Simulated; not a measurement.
Results of a calculation; reference values are marked as such.
Ta3+, configuration [Xe] 4f14 5d2. Code: a radial shooting solver on a logarithmic mesh with Libxc functionals. Model: scalar-relativistic Kohn-Sham, PW91, spin-polarised, spherical densities, point nucleus; open shells are filled with parallel spins first (spin-orbit coupling, left out, can overturn this in heavy ions).

Local quantities along the radius. ELF = 1/(1 + alpha^2) is the electron localisation function; alpha = (tau - tau_W)/tau_unif compares the Pauli kinetic energy density with that of the uniform gas (summed over spins). tau is taken from the large components.

```
   r/bohr * ELF (the largest magnitude, 0.999, reaches the edge; | marks zero)
 0.001256 |                                                      *
 0.001689 |                                                      *
 0.002271 |                                                      *
 0.003078 |                                                      *
 0.004138 |                                                      *
 0.005608 |                                                      *
  0.00754 |                                                     *
  0.01014 |                                                    *
  0.01374 |                                               *
  0.01847 |                                *
  0.02483 |                  *
  0.03366 |                      *
  0.04525 |                                    *
  0.06084 |                                       *
  0.08245 |                          *
   0.1109 |                   *
   0.1502 |                                   *
    0.202 |                                    *
   0.2716 |              *
   0.3681 |                            *
   0.4948 |                                      *
   0.6653 |                          *
   0.9017 |                   *
    1.212 |                               *
     1.63 |                            *
    2.209 |           *
     2.97 |  *
    4.025 *
    5.411 *
```

On this mesh the ELF has minima near r = 0.029, 0.096, 0.27, 0.77 bohr, which separate the shells, and maxima near 0.053 (0.74), 0.17 (0.72), 0.49 (0.71), 1.4 (0.60).

Self-consistent cycle (total energy in hartree, residual of the potential): 1: -15573.76362, 2e+01; 2: -15598.95518, 8e+00; 3: -15604.11099, 1e+00; 4: -15603.91208, 2e+00; 5: -15604.43480, 3e-01; 6: -15604.44947, 1e-01; 7: -15604.45053, 6e-02; 8: -15604.45109, 8e-03; 9: -15604.45111, 7e-04; 10: -15604.45111, 1e-04; 11: -15604.45111, 1e-05; 12: -15604.45111, 3e-06; 13: -15604.45111, 5e-08; 14: -15604.45111, 2e-08; 15: -15604.45111, 5e-09.

Timing: the run behind this took 0.45 s (wall time) on one thread (processor not recorded).
